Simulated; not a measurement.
# Ligand exchange: BH(CH3)2 + CH6Cl2Si2 → BH(CH3)Cl + C2H9ClSi2

Species: BH(CH3)2, singlet; CH6Cl2Si2 `C[SiH2][SiH](Cl)Cl`, singlet; BH(CH3)Cl, singlet; C2H9ClSi2 `C[SiH2][SiH](C)Cl`, singlet. The partners trade CH3 for Cl: B–CH3 and Si–Cl bonds give way to B–Cl and Si–CH3.

Shapes, held fixed at every level: PBE0-D4/def2-TZVP. Flexible molecules stand in one conformer, not always the lowest. Programs: an electronic-structure code. Electronic energies: no zero-point or thermal term.

```
               level                    kind  ΔE (kJ/mol)  less CCSD(T)/CBS estimate
       HF/def2-TZVPP            Hartree–Fock         +2.4                       +4.1
   PBE-D4/def2-TZVPP                     GGA         -3.5                       -1.8
r2SCAN-D4/def2-TZVPP                meta-GGA         -1.7                        0.0
 B3LYP-D4/def2-TZVPP           global hybrid         -0.1                       +1.6
  wB97M-V/def2-TZVPP  range-separated hybrid         -0.3                       +1.4
  CCSD(T)/def2-TZVPP   coupled cluster or CI         -6.1                       -4.4
CCSD(T)/CBS estimate   coupled cluster or CI         -1.7                        0.0
```

The highest level, CCSD(T)/CBS estimate, gives ΔE = -1.7 kJ/mol; the levels span -6.1 to +2.4. That is about zero within the method's error. They disagree on the sign: 1 of 7 are positive. The column of differences is taken from that level and isn't an error. No measured value is set beside it here. The CBS estimate extrapolates MP2 from def2-TZVPP and def2-QZVPP and adds CCSD(T) − MP2 in the triple-zeta set, cores frozen.

Cost: 23 of the runs behind this (inputs of 7 to 14 atoms) took 1.8 s to 1.8 min of wall time each (median 4.2 s), on 2 to 4 threads of AMD EPYC 7R13 (where recorded), plus one NVIDIA H100 GPU for 5 of the runs. Some hosts and some GPUs were shared with other jobs. The program was a development build.
